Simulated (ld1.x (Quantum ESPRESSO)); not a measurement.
# Pseudopotential generation for tantalum (Ta): RRKJ, PBE, scalar-relativistic.

ld1.x (Quantum ESPRESSO) 7.5 was run on this input:

```
&input
   title='Ta', zed=73., rel=1, dft='PBE', iswitch=3,
   config='[Xe] 4f14 5d3 6s2 6p0',
   nld=3, rlderiv=3.10, eminld=-7.0, emaxld=5.0, deld=0.02
 /
 &inputp
   pseudotype=2, tm=.false., rho0=0.005, lloc=-2, rcloc=1.35,
   nlcc=.true., rcore=0.80,
   file_pseudopw='Ta.UPF', file_wfcaegen='ae.wfc', file_wfcncgen='nc.wfc', file_beta='beta', file_chi='chi'
 /
3
5S  1  0   2.00   0.00  1.65  1.65  0.0
5P  2  1   6.00   0.00  1.45  1.45  0.0
5D  3  2   3.00   0.00  2.85  2.85  0.0
 &test
   configts(1)='5s2 5p6 5d3 6s2 6p0'
 /
```

Command:

```bash
ld1.x < Ta.in > Ta.out
```

Output (shortened: banner, matrices, multipoles, cross overlaps and the repeated all-electron block are left out):

```
Program LD1 v.7.5
     --------------------------- All-electron run ----------------------------

     Ta
     scalar relativistic calculation

     atomic number is 73.00
     dft =PBE   lsd =0 sic =0 latt =0  beta=0.20 tr2=1.0E-14
     Exchange-correlation= PBE
                           (   1   4   3   4   0   0   0)
     mesh =1273 r(mesh) = 100.43799 a.u. xmin = -7.00 dx = 0.01250
     1 Ry =  13.60569312 eV, c = 137.03599908

     n l     nl                  e(Ry)          e(Ha)          e(eV)
     1 0     1S 1( 2.00)     -4951.7605     -2475.8802    -67372.1337
     2 0     2S 1( 2.00)      -850.7551      -425.3776    -11575.1131
     2 1     2P 1( 6.00)      -745.4767      -372.7383    -10142.7271
     3 0     3S 1( 2.00)      -194.8940       -97.4470     -2651.6676
     3 1     3P 1( 6.00)      -163.5864       -81.7932     -2225.7059
     4 0     4S 1( 2.00)       -39.7359       -19.8680      -540.6347
     4 1     4P 1( 6.00)       -29.4680       -14.7340      -400.9329
     3 2     3D 1(10.00)      -127.0809       -63.5405     -1729.0238
     5 0     5S 1( 2.00)        -5.3656        -2.6828       -73.0021
     5 1     5P 1( 6.00)        -2.8957        -1.4479       -39.3986
     4 2     4D 1(10.00)       -16.3309        -8.1655      -222.1936
     4 3     4F 1(14.00)        -1.8157        -0.9079       -24.7045
     5 2     5D 1( 3.00)        -0.2639        -0.1320        -3.5906
     6 0     6S 1( 2.00)        -0.4000        -0.2000        -5.4422
     6 1     6P 1( 0.00)        -0.1023        -0.0511        -1.3912

     final scf error:  1.8E-15 reached in  29 iterations

     Etot =  -31209.127620 Ry,  -15604.563810 Ha, -424621.813034 eV

     Ekin =   34296.311234 Ry,   17148.155617 Ha,  466625.085903 eV
     Encl =  -77083.937461 Ry,  -38541.968731 Ha,-1048780.397810 eV
     Eh   =   12208.679052 Ry,    6104.339526 Ha,  166107.540615 eV
     Exc  =    -630.180445 Ry,    -315.090222 Ha,   -8574.041741 eV

     normalization and overlap integrals

     s(1S/1S) =  1.000000  <r> =   0.0187  <r2> =    0.0005  r(max) =   0.0116
     s(2S/2S) =  1.000000  <r> =   0.0789  <r2> =    0.0074  r(max) =   0.0670
     s(2P/2P) =  1.000000  <r> =   0.0706  <r2> =    0.0061  r(max) =   0.0549
     s(3S/3S) =  1.000000  <r> =   0.2048  <r2> =    0.0479  r(max) =   0.1891
     s(3P/3P) =  1.000000  <r> =   0.2049  <r2> =    0.0487  r(max) =   0.1868
     s(4S/4S) =  1.000000  <r> =   0.4587  <r2> =    0.2376  r(max) =   0.4262
     s(4P/4P) =  1.000000  <r> =   0.4877  <r2> =    0.2706  r(max) =   0.4480
     s(3D/3D) =  1.000000  <r> =   0.1856  <r2> =    0.0404  r(max) =   0.1529
     s(5S/5S) =  1.000000  <r> =   1.1000  <r2> =    1.3609  r(max) =   0.9847
     s(5P/5P) =  1.000000  <r> =   1.2940  <r2> =    1.9028  r(max) =   1.1298
     s(4D/4D) =  1.000000  <r> =   0.5231  <r2> =    0.3173  r(max) =   0.4593
     s(4F/4F) =  1.000000  <r> =   0.6395  <r2> =    0.5210  r(max) =   0.4424
     s(5D/5D) =  1.000000  <r> =   2.2575  <r2> =    6.3202  r(max) =   1.5833
     s(6S/6S) =  1.000000  <r> =   3.2994  <r2> =   12.4368  r(max) =   2.7789
     s(6P/6P) =  1.000000  <r> =   4.9596  <r2> =   28.8401  r(max) =   3.8944

     ------------------------ End of All-electron run ------------------------

     --------------------- Generating NC pseudopotential ---------------------

      Generating local potential from pseudized AE potential:
      Matching radius rcloc =   1.3500
      Enforcing V''(0)=0 (lloc=-2)

      Local pseudo, rcloc= 1.363 Estimated cut-off energy=    17.02 Ry

      Computing core charge for nlcc:

       r > 0.81 : true rho core
       r < 0.81 : rho core = a sin(br)/r    a=  48.98  b=   3.25

      Integrated core pseudo-charge :  19.32

      Wfc   5S  rcut= 1.665  Estimated cut-off energy=       19.63 Ry
      Using 4 Bessel functions for this wfc, rho(0) = 0.005
      This function has    0 nodes for 0 < r <    1.665

      Wfc   5P  rcut= 1.433  Estimated cut-off energy=       86.91 Ry
      This function has    0 nodes for 0 < r <    1.433

      Wfc   5D  rcut= 2.885  Estimated cut-off energy=       28.21 Ry
      This function has    0 nodes for 0 < r <    2.885

     ------------------- End of pseudopotential generation -------------------

     Computing logarithmic derivative in   3.09043
     Computing logarithmic derivative in   3.09043
     Computing the partial wave expansion
     R is outside the sphere for l=    0 j= 0.00
     R is outside the sphere for l=    1 j= 0.00
     R is outside the sphere for l=    2 j= 0.00

     ---------------------- Testing the pseudopotential ----------------------

     Ta
     scalar relativistic calculation

     atomic number is 73.00   valence charge is 13.00
     dft =PBE   lsd =0 sic =0 latt =0  beta=0.20 tr2=1.0E-14
     mesh =1273 r(mesh) = 100.43799 xmin = -7.00 dx = 0.01250

     n l     nl             e AE (Ry)        e PS (Ry)    De AE-PS (Ry)
     1 0     5S   1( 2.00)       -5.36556       -5.36555       -0.00000
     2 1     5P   1( 6.00)       -2.89574       -2.89576        0.00001
     3 2     5D   1( 3.00)       -0.26390       -0.26390        0.00000
     2 0     6S   1( 2.00)       -0.40000       -0.39844       -0.00156
     3 1     6P   1( 0.00)       -0.10225       -0.10238        0.00013

     eps = 8.4E-15  iter = 16

     Etot =  -31209.127620 Ry,  -15604.563810 Ha, -424621.813034 eV
     Etotps =  -162.243262 Ry,     -81.121631 Ha,   -2207.432031 eV

     Ekin =      35.162986 Ry,      17.581493 Ha,     478.416803 eV
     Encl =    -228.405519 Ry,    -114.202759 Ha,   -3107.615395 eV
     Ehrt =      89.092919 Ry,      44.546459 Ha,    1212.170911 eV
     Ecxc =     -63.969389 Ry,     -31.984694 Ha,    -870.347874 eV
     (Ecc =     -45.910177 Ry,     -22.955089 Ha,    -624.639780 eV)
     Epseu=       5.875741 Ry,       2.937870 Ha,      79.943524 eV

     ---------------------- End of pseudopotential test ----------------------
```

ld1.x takes every shell without a wave as core, so the model core holds the 6s electrons as well and exchange and correlation see them twice. This cancels in the reference configuration, but the file is broken for other ones, and its errors say nothing about a proper core correction.

Generation and configuration tests took about 2.1 s on one core of a shared server CPU.

Transferability test of the new file with ld1.x, input:

```
&input
   title='Ta', zed=73., rel=1, dft='PBE', iswitch=2,
   config='[Xe] 4f14 5d3 6s2 6p0'
 /
 &test
   file_pseudo='Ta.UPF', nconf=8,
   configts(1)='5s2 5p6 5d3 6s2 6p0',
   configts(2)='5s2 5p6 5d3 6s1 6p0',
   configts(3)='5s2 5p6 5d3 6s0 6p0',
   configts(4)='5s2 5p6 5d2 6s0 6p0',
   configts(5)='5s2 5p6 5d3 6s0 6p1',
   configts(6)='5s2 5p6 5d4 6s0 6p0',
   configts(7)='5s1 5p6 5d3 6s2 6p0',
   configts(8)='5s2 5p6 5d2 6s2 6p0'
 /
```

```bash
ld1.x < Ta.test.in > Ta.test.out
```

Pseudopotential blocks of its output, shortened (energy terms left out):

```
     ---------------------- Testing the pseudopotential ----------------------

     n l     nl             e AE (Ry)        e PS (Ry)    De AE-PS (Ry)
     1 0     5S   1( 2.00)       -5.36556       -5.36555       -0.00000
     2 1     5P   1( 6.00)       -2.89574       -2.89576        0.00001
     3 2     5D   1( 3.00)       -0.26390       -0.26390        0.00000
     2 0     6S   1( 2.00)       -0.40000       -0.39844       -0.00156
     3 1     6P   1( 0.00)       -0.10225       -0.10238        0.00013

     eps = 6.3E-15  iter = 24

     Etot =  -31209.127623 Ry,  -15604.563811 Ha, -424621.813070 eV
     Etotps =  -162.243262 Ry,     -81.121631 Ha,   -2207.432039 eV

     ---------------------- End of pseudopotential test ----------------------

          ---------------------- Testing the pseudopotential ----------------------

     n l     nl             e AE (Ry)        e PS (Ry)    De AE-PS (Ry)
     1 0     5S   1( 2.00)       -5.89499       -5.90825        0.01326  !
     2 1     5P   1( 6.00)       -3.42663       -3.43786        0.01123  !
     3 2     5D   1( 3.00)       -0.77071       -0.78244        0.01173  !
     2 0     6S   1( 1.00)       -0.85403       -0.86893        0.01490  !
     3 1     6P   1( 0.00)       -0.48603       -0.50440        0.01836  !

     eps = 9.9E-15  iter = 20

     Etot =  -31208.505287 Ry,  -15604.252643 Ha, -424613.345757 eV
     Etotps =  -161.614594 Ry,     -80.807297 Ha,   -2198.878570 eV
     dEtot_ae =       0.622336 Ry
     dEtot_ps =       0.628668 Ry,   Delta E=      -0.006332 Ry

     ---------------------- End of pseudopotential test ----------------------

          ---------------------- Testing the pseudopotential ----------------------

     n l     nl             e AE (Ry)        e PS (Ry)    De AE-PS (Ry)
     1 0     5S   1( 2.00)       -6.50856       -6.53581        0.02726  !
     2 1     5P   1( 6.00)       -4.03906       -4.06200        0.02295  !
     3 2     5D   1( 3.00)       -1.34589       -1.37044        0.02455  !
     2 0     6S   1( 0.00)       -1.35483       -1.39019        0.03536  !
     3 1     6P   1( 0.00)       -0.92183       -0.96492        0.04309  !

     eps = 9.2E-15  iter = 16

     Etot =  -31207.404855 Ry,  -15603.702428 Ha, -424598.373628 eV
     Etotps =  -160.488590 Ry,     -80.244295 Ha,   -2183.558509 eV
     dEtot_ae =       1.722767 Ry
     dEtot_ps =       1.754672 Ry,   Delta E=      -0.031905 Ry

     ---------------------- End of pseudopotential test ----------------------

          ---------------------- Testing the pseudopotential ----------------------

     n l     nl             e AE (Ry)        e PS (Ry)    De AE-PS (Ry)
     1 0     5S   1( 2.00)       -7.42588       -7.45195        0.02606  !
     2 1     5P   1( 6.00)       -4.93499       -4.95787        0.02289  !
     3 2     5D   1( 2.00)       -2.14090       -2.16158        0.02068  !
     2 0     6S   1( 0.00)       -1.99759       -2.04174        0.04415  !
     3 1     6P   1( 0.00)       -1.47763       -1.53582        0.05819  !

     eps = 9.2E-15  iter = 13

     Etot =  -31205.670024 Ry,  -15602.835012 Ha, -424574.770038 eV
     Etotps =  -158.730015 Ry,     -79.365007 Ha,   -2159.631869 eV
     dEtot_ae =       3.457599 Ry
     dEtot_ps =       3.513248 Ry,   Delta E=      -0.055649 Ry

     ---------------------- End of pseudopotential test ----------------------

          ---------------------- Testing the pseudopotential ----------------------

     n l     nl             e AE (Ry)        e PS (Ry)    De AE-PS (Ry)
     1 0     5S   1( 2.00)       -6.00240       -6.01292        0.01052  !
     2 1     5P   1( 6.00)       -3.53293       -3.54057        0.00764  !
     3 2     5D   1( 3.00)       -0.85894       -0.86714        0.00821  !
     2 0     6S   1( 0.00)       -0.91743       -0.92951        0.01207  !
     3 1     6P   1( 1.00)       -0.53871       -0.55139        0.01267  !

     eps = 2.7E-15  iter = 23

     Etot =  -31208.131980 Ry,  -15604.065990 Ha, -424608.266663 eV
     Etotps =  -161.243152 Ry,     -80.621576 Ha,   -2193.824848 eV
     dEtot_ae =       0.995643 Ry
     dEtot_ps =       1.000110 Ry,   Delta E=      -0.004468 Ry

     ---------------------- End of pseudopotential test ----------------------

          ---------------------- Testing the pseudopotential ----------------------

     n l     nl             e AE (Ry)        e PS (Ry)    De AE-PS (Ry)
     1 0     5S   1( 2.00)       -5.73007       -5.75093        0.02086  !
     2 1     5P   1( 6.00)       -3.27310       -3.28944        0.01634  !
     3 2     5D   1( 4.00)       -0.66651       -0.68503        0.01852  !
     2 0     6S   1( 0.00)       -0.79322       -0.81444        0.02122  !
     3 1     6P   1( 0.00)       -0.44841       -0.47249        0.02408  !

     eps = 1.4E-15  iter = 22

     Etot =  -31208.399888 Ry,  -15604.199944 Ha, -424611.911735 eV
     Etotps =  -161.505979 Ry,     -80.752990 Ha,   -2197.400794 eV
     dEtot_ae =       0.727735 Ry
     dEtot_ps =       0.737283 Ry,   Delta E=      -0.009548 Ry

     ---------------------- End of pseudopotential test ----------------------

          ---------------------- Testing the pseudopotential ----------------------

     n l     nl             e AE (Ry)        e PS (Ry)    De AE-PS (Ry)
     1 0     5S   1( 1.00)       -6.31716       -6.38977        0.07261  !
     2 1     5P   1( 6.00)       -3.79484       -3.84393        0.04908  !
     3 2     5D   1( 3.00)       -0.99030       -0.99470        0.00440
     2 0     6S   1( 2.00)       -0.95141       -0.96220        0.01080  !
     3 1     6P   1( 0.00)       -0.53946       -0.55277        0.01331  !

     eps = 4.1E-15  iter = 20

     Etot =  -31203.306535 Ry,  -15601.653267 Ha, -424542.613137 eV
     Etotps =  -156.381852 Ry,     -78.190926 Ha,   -2127.683484 eV
     dEtot_ae =       5.821088 Ry
     dEtot_ps =       5.861411 Ry,   Delta E=      -0.040323 Ry

     ---------------------- End of pseudopotential test ----------------------

          ---------------------- Testing the pseudopotential ----------------------

     n l     nl             e AE (Ry)        e PS (Ry)    De AE-PS (Ry)
     1 0     5S   1( 2.00)       -6.08205       -6.08550        0.00345
     2 1     5P   1( 6.00)       -3.59980       -3.60424        0.00444
     3 2     5D   1( 2.00)       -0.88971       -0.89296        0.00325
     2 0     6S   1( 2.00)       -0.92122       -0.92923        0.00801  !
     3 1     6P   1( 0.00)       -0.52768       -0.53977        0.01210  !

     eps = 9.9E-15  iter = 21

     Etot =  -31208.563101 Ry,  -15604.281551 Ha, -424614.132363 eV
     Etotps =  -161.676537 Ry,     -80.838269 Ha,   -2199.721351 eV
     dEtot_ae =       0.564522 Ry
     dEtot_ps =       0.566725 Ry,   Delta E=      -0.002204 Ry

     ---------------------- End of pseudopotential test ----------------------
```
